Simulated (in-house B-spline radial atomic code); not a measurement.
Configurations of Cm4+, with energies counted from [Rn] (5f5/2)6. All numbers are computed (Dirac-Hartree-Fock, average of each configuration as written; Fermi nucleus of rms radius 5.81532 fm) with a radial B-spline atomic code at the basis-set limit, not measured. Energies include first-order Breit, QED and recoil terms.

Occupations are held fixed; configurations that lie above the ionisation limit could autoionise.

```csv
configuration,E - E(ref) (eV),highest orbital,its <r> (bohr)
[Rn] (5f5/2)5 (5f7/2)1,3.1235,5f7/2,1.155
[Rn] (5f5/2)2 (5f7/2)3 10s1,50.592,10s1/2,11.28
[Xe] 4f14 5d10 (5f7/2)6 6s2 (6p1/2)1 (6p3/2)4 9s1,74.666,9s1/2,7.92
[Xe] 4f14 5d10 (5f5/2)4 (5f7/2)2 6s2 (6p1/2)1 (6p3/2)4 (10g9/2)1,81.576,10g9/2,27.56
[Xe] 4f14 (5d3/2)3 (5d5/2)6 (5f5/2)5 (5f7/2)1 6s2 6p6 (8g9/2)1,181.7,8g9/2,16.87
```

Q: Order these further configurations by energy, lowest first.
A. [Xe] 4f14 (5d3/2)3 (5d5/2)6 (5f5/2)5 (5f7/2)1 6s2 6p6 (9d5/2)1
B. [Rn] (5f5/2)1 (5f7/2)4 9s1
C. [Rn] (5f5/2)4 (5f7/2)1 (9p1/2)1
D. [Xe] 4f14 (5d3/2)4 (5d5/2)5 (5f5/2)3 (5f7/2)3 6s2 6p6 (9g7/2)1
E. [Xe] 4f14 5d10 (5f5/2)4 (5f7/2)2 6s2 (6p1/2)1 (6p3/2)4 (9d3/2)1

A: C (44.022 eV), B (47.651 eV), E (75.945 eV), D (172.74 eV), A (178.07 eV).

Time and hardware: 11 timed runs behind this took 1.3 to 3.3 s of wall time each (median 1.6 s), on one thread (processor not recorded).
